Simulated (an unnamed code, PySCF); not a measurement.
Dimer: NH3 (SMILES N) (first 4 atoms) with CHF3 (SMILES FC(F)F); geometry from B3LYP-D3(BJ)/def2-TZVP.
(charge 0, multiplicity 1):
```tsv
atom	x (Å)	y (Å)	z (Å)
N	-0.0733	-0.1000	0.0294
H	0.7195	-0.6063	-0.3493
H	-0.9114	-0.5810	-0.2784
H	-0.0779	0.8174	-0.4029
F	1.2854	0.4793	3.7908
C	0.0623	0.1019	3.3748
F	-0.8274	0.9987	3.8391
F	-0.2174	-1.0879	3.9382
H	0.0215	0.0382	2.2854
```

Monomers are frozen at their geometry in the pair; levels with a basis set take the counterpoise correction.

Programs: unnamed code; PySCF for the dispersion terms.

Problem. One of these levels gives -119.1 meV for the interaction energy. Which one is it?
A) B3LYP/def2-TZVPPD
B) revPBE/def2-TZVPPD
C) PBE-D3(BJ)/def2-TZVPPD

Solution. B, revPBE/def2-TZVPPD. The others give -199.9 (PBE-D3(BJ)/def2-TZVPPD), -162.3 (B3LYP/def2-TZVPPD)
